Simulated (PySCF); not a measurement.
## Spinor energies of Rn³⁺ (radon, charge +3)

Start: [Xe] 4f14 5d10 6s2 6p3; 6p1/2 filled at m_j = -1/2, +1/2; 6p3/2 filled at m_j = +3/2. Calculated with PySCF 2.14 in x2c-TZVPPall-2c (11s11p9d3f, 110 functions): generalised Hartree-Fock with the X2C-1e Hamiltonian and a Gaussian nucleus; one run each with spin-orbit coupling (SO) switched off, then screened by Boettger's factors.

```csv
spinor shell,electrons,"ε, spin-free (eV)","ε, screened SO (eV)",weight of nominal j (screened SO),"rms radius, screened SO (bohr)"
1s1/2,2,-99014.8,-98962.3,1.000,0.0169
2s1/2,2,-18223.5,-18206.5,1.000,0.0683
2p1/2,2,-15487.5,-17491.9,1.000,0.0575
2p3/2,4,-15487.5,-14737.2,1.000,0.0663
3s1/2,2,-4571.0,-4564.9,1.000,0.174
3p1/2,2,-3786.5,-4242.1,1.000,0.166
3p3/2,4,-3786.5,-3611.1,1.000,0.183
3d3/2,4,-3017.0,-3093.1,1.000,0.160
3d5/2,6,-3017.0,-2961.3,1.000,0.165
4s1/2,2,-1155.9,-1153.5,1.000,0.379
4p1/2,2,-894.84,-1010.2,1.000,0.381
4p3/2,4,-894.84,-849.31,1.000,0.416
4d3/2,4,-600.20,-617.32,1.000,0.420
4d5/2,6,-600.20,-586.51,1.000,0.431
4f5/2,6,-278.28,-280.89,1.000,0.440
4f7/2,8,-278.28,-273.79,1.000,0.443
5s1/2,2,-260.27,-259.21,1.000,0.821
5p1/2,2,-181.32,-204.88,1.000,0.872
5p3/2,4,-181.32,-171.18,1.000,0.951
5d3/2,4,-88.013,-90.289,0.998,1.12
5d5/2,6,-88.013,-85.235,0.999,1.15
6s1/2,2,-56.493,-56.156,1.000,1.92
6p1/2,2,-40.638,-42.341,0.952,2.17
6p3/2,1,-40.638,-38.052,1.000,2.37
```

```
   quantity     spin-free   screened SO
E (hartree)  -23534.83614  -23587.47157
        M_J           3/2           3/2
       ⟨J²⟩         3.753         3.763
       ⟨L²⟩         0.000         1.710
       ⟨S²⟩         3.753         2.405
```

Each row is a mean over spinors that exchange with the open shell spreads, by up to 4.608 eV (6s1/2).

Breit and QED terms are absent; they matter most for the inner s and p1/2 levels.

Densities and radii are taken from the X2C orbitals without a picture-change correction, which distorts them close to the nucleus.

Without spin-orbit coupling the j labels of p, d and f shells carry no meaning; the spin-free column gives the mean over the occupied spinors of each nl shell.

Of two timed runs behind this, the shorter took 5.5 s of wall time and the longer 13 s, on one thread of Arm Neoverse V2. The hosts were shared with other jobs, which can slow a run. Work shared with other runs, such as the integrals, isn't counted.
